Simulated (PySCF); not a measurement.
Ligand exchange on a metal centre used in film growth or etching (Zn N(CH3)2-SH). Gas-phase values, no solvent. One relaxed conformer stands for each flexible species; it need not be the lowest.

The charge on the central atom (meta-Löwdin) from two functionals at the same geometries (PBE-D3(BJ)/def2-SVP), both in PySCF: PBE-D3(BJ)/def2-TZVP and TPSSh-D3(BJ)/def2-TZVP. 

```json
[
 {"species": "0 of 2 N(CH3)2 replaced by SH", "TPSSh-D3(BJ)/def2-TZVP (e)": "1.12"},
 {"species": "1 of 2 N(CH3)2 replaced by SH ([Zn(N(CH3)2)(SH)])", "TPSSh-D3(BJ)/def2-TZVP (e)": "1.10"},
 {"species": "2 of 2 N(CH3)2 replaced by SH ([Zn(SH)2])", "TPSSh-D3(BJ)/def2-TZVP (e)": "1.09"}
]
```

Problem. What does PBE-D3(BJ)/def2-TZVP give for each?

Solution. 
- 0 of 2 N(CH3)2 replaced by SH: 1.07
- 1 of 2 N(CH3)2 replaced by SH ([Zn(N(CH3)2)(SH)]): 1.06
- 2 of 2 N(CH3)2 replaced by SH ([Zn(SH)2]): 1.05
Over these rows, drawn at random from the members with no instability flagged (it was tested for open shells, ions and some series alone), PBE minus TPSSh-D3(BJ): mean -0.05 e, from -0.05 e to -0.04 e.
